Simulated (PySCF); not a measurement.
**Working with the constants of AcH**

RHF-CCSD(T) constants of AcH, singlet, about 0.1 electrons in the 5f shell (Mulliken) (basis Ac ANO-RCC-VDZP, H ANO-RCC-VDZP; spin-free X2C with a Gaussian nucleus; PySCF 2.14; masses 227.0277 and 1.0078 u):

- ωe: 1339.7 cm⁻¹
- ωexe: 14.8 cm⁻¹
- Be: 3.5645 cm⁻¹
- αe: 0.0652 cm⁻¹
- D (centrifugal): 0.000101 cm⁻¹
- De to Ac (6d1 7s2) + H: 2.93 eV

Give the vibrational terms G(v) and spacings up to v = 6.

G(v) = ωe(v+½) − ωexe(v+½)².

| v | G(v) (cm⁻¹) | G(v) − G(v−1) | Bv (cm⁻¹) |
| --- | --- | --- | --- |
| 0 | 666.1 |  | 3.532 |
| 1 | 1976.3 | 1310.1 | 3.467 |
| 2 | 3256.8 | 1280.5 | 3.401 |
| 3 | 4507.6 | 1250.9 | 3.336 |
| 4 | 5729.0 | 1221.3 | 3.271 |
| 5 | 6920.7 | 1191.7 | 3.206 |
| 6 | 8082.8 | 1162.1 | 3.141 |

How well does the Morse estimate ωe²/(4ωexe) reproduce De, and what is D0?

It gives 3.76 eV, 128 % of the computed De. D0 = De − G(0) = 2.93 − 0.08 = 2.85 eV.

Correlated steps freeze 34 core orbitals. Correlated levels converge slowly with the basis: in double zeta they bind strong bonds too weakly, by up to about 1 eV, and carry superposition errors of some tenths. Spin–orbit coupling is left out, which matters for elements this heavy, above all for dissociation energies. Where the molecule has an RHF reference, its open-shell atoms are computed with UHF.
